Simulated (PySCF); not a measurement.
**Electronic structure of [V(NCH)6]2+**

[V(NCH)6]2+ holds V(II), d3, at total charge +2. The structure is a PBE0-D3(BJ)/def2-SVP, IEF-PCM water geometry optimised for multiplicity 4; coordination octahedral, point group Oh, metal–donor distances 2.10 Å.

```
19

V     0.0000    0.0000    0.0000
N     0.0000    0.0000    2.0972
C     0.0000    0.0000    3.2466
H     0.0000    0.0000    4.3335
N     0.0000    0.0000   -2.0972
C     0.0000    0.0000   -3.2466
H     0.0000    0.0000   -4.3335
N     2.0972    0.0000    0.0000
C     3.2466    0.0000    0.0000
H     4.3335    0.0000    0.0000
N    -2.0972    0.0000    0.0000
C    -3.2466    0.0000    0.0000
H    -4.3335    0.0000    0.0000
N     0.0000    2.0972    0.0000
C     0.0000    3.2466    0.0000
H     0.0000    4.3335    0.0000
N     0.0000   -2.0972    0.0000
C     0.0000   -3.2466    0.0000
H     0.0000   -4.3335    0.0000
```

Method (PySCF 2.14, density fitting): CASSCF(3,5) with orbitals averaged over all microstates of the shell, strongly contracted NEVPT2 on the averaged canonical orbitals; basis x2c-TZVPall on the metal, x2c-SVPall elsewhere; spin-free X2C; IEF-PCM water; spin-orbit coupling by state interaction with the mean-field operator over all roots.

Spin-free states:

```csv
2S+1,deg.,symmetry,free-ion term,CASSCF / cm⁻¹,NEVPT2 / cm⁻¹,f(ED),occupations
4,1,4A2g,4F 1.00,0,0,–,1.0 1.0 1.0 0.0 0.0
2,2,2Eg,2G 0.63,14675,13208,–,1.0 1.0 1.0 0.0 0.0
2,3,2T1g,2G 0.41,15497,13996,–,1.0 1.0 1.0 0.0 0.0
2,3,2T2g,2D 0.48,21958,20102,–,0.9 0.9 0.9 0.1 0.1
4,3,4T2g,4F 1.00,16072,20439,0,0.7 0.7 0.7 0.5 0.5
4,3,4T1g,4F 0.60,24326,28071,0,0.6 0.6 0.6 0.6 0.6
2,1,2A1g,2G 1.00,28293,30957,–,0.7 0.7 0.7 0.5 0.5
2,3,2T1g,2H 0.51,31678,33996,–,0.7 0.7 0.7 0.5 0.5
2,3,2T2g,2G 0.59,31731,34348,–,0.7 0.7 0.7 0.5 0.5
2,2,2Eg,2H 0.50,33207,34878,–,0.7 0.7 0.7 0.5 0.5
2,3,2T1g,2H 0.40,38169,39949,–,0.6 0.6 0.6 0.5 0.5
4,3,4T1g,4P 0.60,37731,42954,0,0.4 0.4 0.4 0.9 0.9
2,3,2T2g,2F 0.60,44048,43385,–,0.7 0.7 0.7 0.5 0.5
2,1,2A2g,2F 1.00,45750,44973,–,0.7 0.7 0.7 0.5 0.5
2,2,2Eg,2D 0.67,54207,53247,–,0.6 0.6 0.6 0.7 0.7
2,3,2T1g,2H 0.68,49026,54229,–,0.3 0.3 0.3 1.0 1.0
2,3,2T2g,2D 0.30,52185,55994,–,0.4 0.4 0.4 0.9 0.9
2,3,2T1g,2F 0.69,58563,60963,–,0.4 0.4 0.4 0.9 0.9
2,3,2T2g,2D 0.81,77153,75263,–,0.4 0.4 0.4 0.9 0.9
2,2,2Eg,2D 0.64,76664,78758,–,0.1 0.1 0.1 1.3 1.3
```

Energies are counted from the ground state at NEVPT2 level. Weights follow the labels. f(ED) is the electric-dipole oscillator strength from the ground state at the fixed geometry, without vibronic coupling; occupations, where given, run over the ligand-field orbitals from the lowest.

## Ligand-field fit

```csv
cm⁻¹,CASSCF
10Dq,18036
B,845
"B, free ion",965
C,3274
"C, free ion",3573
rms of the fit,708
```

```tsv
orbital	CASSCF / cm⁻¹	metal share	main function
1	0	0.95	degenerate set
2	0	0.95	degenerate set
3	0	0.95	degenerate set
4	18036	0.92	degenerate set
5	18036	0.92	degenerate set
```

ζ = 164 cm⁻¹, against 174 for the free ion.

## Spin-orbit levels

```
E / cm⁻¹  deg.                make-up    g (S′ = 1/2)
     0.0     4              1.00 4A2g               –
 13201.5     4               1.00 2Eg               –
 13975.2     4              1.00 2T1g               –
 14031.4     2              1.00 2T1g  0.66 0.66 0.66
 20046.2     4  0.93 2T2g + 0.07 4T2g               –
 20155.7     2  0.93 2T2g + 0.07 4T2g  1.61 1.61 1.61
 20397.2     2  0.93 4T2g + 0.07 2T2g  2.64 2.64 2.64
 20443.4     4  0.93 4T2g + 0.07 2T2g               –
 20481.8     4              1.00 4T2g               –
 20482.1     2              1.00 4T2g  2.36 2.36 2.36
```

Only the lowest levels are listed: 32 of 120 states.

Magnetism:

The ground multiplet follows a spin Hamiltonian with S = 3/2, g = 1.984, 1.984, 1.984, D = 0 (spin-orbit part alone); the lowest levels hold 100 % of the spin-free ground state. μeff is 3.86 μB at 300 K and 3.84 μB at 10 K; the spin-only value is 3.88 μB.

```
T / K  χT / cm³ K mol⁻¹  μeff / μB
    2             1.846       3.84
    5             1.846       3.84
   10             1.846       3.84
   20             1.847       3.84
   30             1.848       3.84
   50             1.849       3.85
   75             1.851       3.85
  100             1.853       3.85
  150             1.856       3.85
  200             1.860       3.86
  250             1.863       3.86
  300             1.867       3.86
```

Powder magnetisation at 2 K: 0.80 μB at 0.5 T, 1.48 μB at 1 T, 2.30 μB at 2 T, 2.67 μB at 3 T, 2.90 μB at 5 T, 2.96 μB at 7 T.

NEVPT2 lifts 4T2g from 16072 to 20439 cm⁻¹; on the d shell alone it tends to overshoot states that fill the eg-type orbitals.

The job took 42 s on one thread of Arm Neoverse V1 (shared host), with 246 basis functions and a peak of 0.9 GiB, launched as `OMP_NUM_THREADS=1 python lf_run.py task.json out`.
